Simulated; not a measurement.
Fm II, 99 electrons, occupied as [Rn] 5f12 7s1 (the NIST ground configuration). All-electron calculation, scalar-relativistic Kohn-Sham, revPBE, spin-polarised, spherical densities, finite nucleus; open shells are filled with parallel spins first (spin-orbit coupling, left out, can overturn this in heavy ions); Fermi nuclear charge, rms radius 5.89 fm (estimated from 0.836 A^(1/3) + 0.57 fm). Program: a radial shooting solver on a logarithmic mesh with Libxc functionals. Some entries of the table are withheld. Estimate them.

orbital  occ.  eigenvalue (eV)  <1/r> (bohr^-1)
1s up       1        -142568.7            143.7
1s down     1        -142568.7            143.7
2s up       1        -27555.45            33.95
2s down     1        -27555.44            33.95
2p up       3        -22152.21            26.91
2p down     3        -22152.20            26.91
3s up       1        -7142.189            12.40
3s down     1        -7141.908            12.40
3p up       3        -5670.286            10.45
3p down     3        -5669.985            10.45
3d up       5        -4553.247            9.593
3d down     5        -4553.009            9.593
4s up       1        -1908.471            5.436
4s down     1        -1908.292            5.436
4p up       3        -1429.287            4.667
4p down     3        -1429.140            4.666
4d up       5        -1003.654            4.209
4d down     5        -1003.487            4.209
4f up       7        -573.2423            3.869
4f down     7        -572.9735            3.869
5s up       1        -442.8019            2.514
5s down     1        -441.9752            2.517
5p up       3        -289.3515            2.134
5p down     3        -288.2990            2.136
5d up       5        -143.8290            1.792
5d down     5        -142.6085            1.794
6s up       1         -67.0679            1.061
6s down     1         -65.9825            1.058
6p up       3              (1)           0.8058
6p down     3              (2)           0.8038
5f up       7         -12.2954              (3)
5f down     5         -11.0933              (4)
7s up       1          -9.8134           0.3572
7s down     0          -8.9516           0.3555
6d up       0              (5)           0.4244
6d down     0              (6)           0.4248
7p up       0          -5.3604           0.2488

Answer. 
(1) 6p up eigenvalue (eV): -32.0868
(2) 6p down eigenvalue (eV): -31.2173
(3) 5f up <1/r> (bohr^-1): 1.213
(4) 5f down <1/r> (bohr^-1): 1.208
(5) 6d up eigenvalue (eV): -6.4824
(6) 6d down eigenvalue (eV): -5.6573

Time and hardware: the run behind this needed 0.44 s of wall time on one thread (processor not recorded).
